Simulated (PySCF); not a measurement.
Species: C4H9NOSi2.
SMILES with atom numbers: `[N:1]#[C:2][C@H:3]1[CH2:4][Si@@H:5]([O:6][SiH3:7])[CH2:8]1` (hydrogens: H9 on C3; H10, H11 on C4; H12 on Si5; H13, H14, H15 on Si7; H16, H17 on C8)

All values: wB97X-D/def2-SVPD (PySCF, non-relativistic), on one gas-phase PBE0-D3(BJ)/def2-SVP geometry that isn't relaxed in the solvent. The solvent is an IEF-PCM continuum (Bondi radii, 1.10 Å for H, scaled by 1.2). Only the electrostatic response of the medium enters.

Gas phase at wB97X-D/def2-SVPD: HOMO -10.35 eV, LUMO 1.41 eV, dipole 3.85 D.

**Question.** What does the continuum do to the energy, the frontier levels and the dipole at wB97X-D/def2-SVPD in benzene and acetone?

**Answer.** 
```csv
solvent,ε,E(solvent) − E(gas) (kcal/mol),polarisation term (kcal/mol),distortion of the solute (kcal/mol),HOMO (eV),LUMO (eV),dipole (D)
benzene,2.271,-3.26,-3.59,0.33,-10.20,1.58,4.31
acetone,20.49,-6.86,-8.35,1.49,-10.05,1.73,4.75
```

Polarisation term: ½ Σ q·V over the induced surface charges. Distortion: the rise of the solute's own energy as its density leaves the gas-phase optimum. From benzene to acetone the lowering changes by a factor 2.10, Onsager's factor (ε − 1)/(2ε + 1) by 2.02 and ε itself by 9.0.

**Question.** Which radius a makes the point-dipole formula ΔE = −[(ε − 1)/(2ε + 1)]·μ²/a³ give the value in acetone, with the gas-phase dipole?

**Answer.** μ = 1.516 au and |ΔE| = 0.01093 Eh give a = 2.44 Å; the farthest nucleus lies 4.41 Å from the centroid of the nuclei, so such a sphere wouldn't even hold the nuclei. The formula assumes a rigid point dipole at the centre of a sphere.

**Question.** How does the static polarisability (wB97X-D/def2-SVPD, frozen core, with the continuum's full static response) change?

**Answer.** 
```csv
medium,isotropic (au),principal values (au),⟨r²⟩ of the electrons (bohr²)
gas,101.6,"88.2, 93.1, 123.6",1832.9
benzene,115.0,"100.9, 105.2, 138.9",1834.6
acetone,133.7,"120.5, 122.6, 158.1",1836.6
```

The isotropic value in acetone is 1.32 times the gas-phase one; no cavity-field correction is applied. ⟨r²⟩ is taken about the centre of nuclear charge.

The values belong to the conformer `[N:1]#[C:2][C@H:3]1[CH2:4][Si@@H:5]([O:6][SiH3:7])[CH2:8]1`: C4–Si5–O6–Si7 41°.

wB97X-D is run here without its empirical dispersion term; that term would change no orbital, density or response property at a fixed geometry.

Time and hardware: 3 timed runs behind this (TDDFT wB97X-D/def2-SVPD; inputs of 17 atoms) needed 69 to 94 s of wall time each, on one thread (processor not recorded).
